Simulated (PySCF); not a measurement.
Compound: [W(CHO)(CO)5]-, C6HO6W (charge -1 and singlet state).
Structure used (PBE0-D3(BJ)/def2-SVP), in Å, numbered top down from 1:
```
atom  x, y, z in Å
W1     0.0037    0.0012   -0.3079
C2     0.0016   -0.0140    1.9745
O3    -0.9555   -0.0320    2.7227
H4     1.0258   -0.0049    2.4879
C5    -0.0283    0.0077   -2.3337
O6    -0.0480    0.0076   -3.4940
C7     2.0491    0.0167   -0.3181
O8     3.2042    0.0217   -0.3195
C9    -2.0559   -0.0179   -0.2374
O10   -3.2059   -0.0285   -0.2077
C11   -0.0206    2.0370   -0.0703
O12   -0.0316    3.1725    0.1378
C13    0.0157   -2.0365   -0.0930
O14    0.0262   -3.1743    0.1017
```

Computed with PySCF, TDDFT PBE0/def2-SVPD, vertical, gas phase, core orbitals frozen in the response, def2 core potentials past Kr. Spin–orbit coupling is left out.

Ground-to-excited transition dipoles (e·a0, same axes as the geometry; the sign carries no meaning), for the states with f of 0.002 or more among the lowest 10:

| state | E (eV) | μx | μy | μz |
| --- | --- | --- | --- | --- |
| S3 | 3.163 | -0.014 | 0.006 | -0.514 |
| S7 | 3.417 | 0.286 | 0.003 | 0.042 |
| S8 | 3.453 | -0.001 | 0.246 | 0.007 |
| S10 | 3.576 | 0.037 | 0.004 | -0.428 |

Task: Work out the oscillator strengths.

Result: f = (2/3) ΔE |μ|² with ΔE in hartree (27.2114 eV).

```
state  |μ|² (au)  |μ| (D)      f
   S3      0.264     1.31  0.020
   S7      0.083     0.73  0.007
   S8      0.060     0.62  0.005
  S10      0.185     1.09  0.016
```

Task: The point group is Cs. Which irreducible representation does each state belong to?

Result: Polarised normal to the mirror plane, so A″: S8. Polarised in the mirror plane, so A′: S3, S7 and S10.

Task: Which bond between heavy atoms lies closest to the direction of the S3 transition dipole?

Result: W1–C5, C5–O6 and W1–C2, at 1° from it; next C2–O3 at 54°.

Task: What angle do the transition dipoles of S3 and S10 make?

Result: |cos θ| = |μa·μb| / (|μa| |μb|) = 0.99, so θ ≈ 6° (taken between 0 and 90°, since the signs are arbitrary).

Task: What peak molar absorption coefficient would the strongest computed level give as a lone Gaussian band 0.3 eV wide at half height?

Result: ε(max) = 2.175×10⁸ f / FWHM, with the width in cm⁻¹. S3: 2.175×10⁸ × 0.0205 / 2420 ≈ 1800 L mol⁻¹ cm⁻¹.

No detachment energy is given for this anion; states above it aren't bound, and a finite basis only mimics them.

The TDDFT PBE0/def2-SVPD run behind this (14 atoms in its input) took 75 s on one thread of AMD EPYC 9B45, with a peak memory of 1.5 GiB. The host was shared with other jobs.
